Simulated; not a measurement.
Reactions of BrClH$_{3}$NOSi (`N[Si](O)(Cl)Br`).

Gas-phase electronic energies from the program, PBE0-D4/def2-TZVP geometries. CCSD(T)/CBS adds triple-zeta CCSD(T) − MP2 to the extrapolated MP2 energy (def2 sets, frozen cores). This one scheme is used for every species. Functionals use def2-TZVPP. B3LYP here is the variant with VWN-RPA as its local correlation; programs differ in this. def2 core potentials past Kr. For Br, Ga, Mg, Mo outer-core shells are correlated without core-valence functions, which leaves a few kJ/mol of doubt a bond. Scalar relativity is left out up to krypton. Each species was taken in one conformer, which may not be the lowest.

| reaction | ωB97M-V (kcal/mol) | ωB97X-V (kcal/mol) | MP2/CBS(def2) (kcal/mol) | B3LYP-D4 (kcal/mol) | CCSD(T)/CBS(def2) (kcal/mol) |
| --- | --- | --- | --- | --- | --- |
| `N[Si](O)(Cl)Br` + `BF` → `N[Si](O)(F)Cl` + `BBr` | 0.0 | -0.3 | -0.4 | 0.3 | -1.3 |
| `N[Si](O)(Cl)Br` + `N[SiH]1CN1` → `N[SiH](Cl)Br` + `N[Si]1(O)CN1` | 1.8 | 1.7 | 2.0 | 1.7 | 1.8 |
| `N[Si](O)(Cl)Br` + `C=C[Si](N)(N)Cl` → `N[Si](N)(Cl)Br` + `C=C[Si](N)(O)Cl` | -1.2 | -1.2 | -0.9 | -1.2 | -1.0 |
| `N[Si](O)(Cl)Br` + `[F][GaH][SiH3]` → `N[SiH](O)Br` + `[F][Ga]([SiH3])[Cl]` | -6.2 | -6.8 | -6.8 | -7.0 | -7.1 |
| `N[Si](O)(Cl)Br` + `C[SiH2]N[SiH3]` → `C[Si](N)(O)Cl` + `[SiH3]N[SiH2]Br` | -4.9 | -4.9 | -4.8 | -5.0 | -4.9 |
| `N[Si](O)(Cl)Br` + `[CH3][Mg][F]` → `N[Si](F)(Cl)Br` + `[CH3][Mg][OH]` | 6.2 | 6.3 | 5.8 | 6.6 | 5.6 |
| `N[Si](O)(Cl)Br` + `F[Si]([SiH3])(Cl)Cl` → `O[Si]([SiH3])(Cl)Br` + `N[Si](F)(Cl)Cl` | -1.7 | -1.7 | -1.8 | -1.7 | -1.6 |
| `N[Si](O)(Cl)Br` + `[CH3][Mo](=[NH])(=[NH])[F]` → `N[Si](O)(F)Br` + `[CH3][Mo](=[NH])(=[NH])[Cl]` | -13.8 | -13.0 | -20.6 | -14.7 | -17.1 |
| `N[Si](O)(Cl)Br` + `CCB(S)S` → `CC[Si](N)(O)Br` + `SB(S)Cl` | 5.1 | 5.1 | 5.4 | 4.8 | 5.4 |
| `N[Si](O)(Cl)Br` + `CCCCC` → `C[Si](O)(Cl)Br` + `CCCCN` | 19.3 | 19.0 | 20.7 | 19.2 | 20.0 |

Largest T1 diagnostic: 0.022, for `[CH3][Mo](=[NH])(=[NH])[F]`.

Wall times of runs on species here (4 to 17 atoms): PBE0-D4/def2-TZVPP single point (31 runs), 0.3 to 13 s each on 2 to 4 threads, plus one NVIDIA H100 GPU for 4 of the runs; PBE0-D4/def2-TZVP vibrational analysis (25 runs), 2.1 s to 5.1 min each on 2 to 4 threads, plus one NVIDIA H100 GPU for one of the runs. They ran on various AMD EPYC, Arm Neoverse and Intel Xeon processors (where recorded). Some hosts and some GPUs were shared with other jobs. The program was a development build.
